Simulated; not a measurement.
System: trifluoro(isocyanato)silane, CF$_{3}$NOSi, net charge 0, singlet state. SMILES: O=C=N[Si](F)(F)F

Atoms: O1, C2, N3, Si4, F5, F6, F7. Bonds: O1-C2, C2-N3, N3-Si4, Si4-F5, Si4-F6, Si4-F7.

Optimised bond lengths (Å) and angles (degrees) at several levels: HF/def2-TZVP with the program; SVWN5/def2-TZVP with the program; PBE/def2-TZVP with the program; r2SCAN/def2-TZVP with the program; B3LYP-D3(BJ)/def2-TZVP with the program; PBE0/def2-TZVP with the program; wB97X-V/def2-TZVP with the program.

```
coordinate  HF/def2-TZVP  SVWN5/def2-TZVP  PBE/def2-TZVP  r2SCAN/def2-TZVP  B3LYP-D3(BJ)/def2-TZVP  PBE0/def2-TZVP  wB97X-V/def2-TZVP
----------  ------------  ---------------  -------------  ----------------  ----------------------  --------------  -----------------
O1-C2                  …            1.163          1.172             1.162                   1.161           1.157              1.159
C2-N3                  …            1.199          1.209             1.201                   1.198           1.197              1.201
N3-Si4                 …            1.658          1.680             1.669                   1.668           1.666              1.673
Si4-F5                 …            1.565          1.583             1.567                   1.571           1.565              1.570
Si4-F6                 …            1.565          1.586             1.569                   1.572           1.567              1.572
O1-C2-N3           180.0            180.0          177.3             177.5                   178.3           178.1              177.7
C2-N3-Si4              …            180.0          158.1             158.6                   164.8           163.1              157.2
```

What belongs in the gaps?


- O1-C2, HF/def2-TZVP: 1.136
- C2-N3, HF/def2-TZVP: 1.180
- N3-Si4, HF/def2-TZVP: 1.657
- Si4-F5, HF/def2-TZVP: 1.545
- Si4-F6, HF/def2-TZVP: 1.545
- C2-N3-Si4, HF/def2-TZVP: 179.6
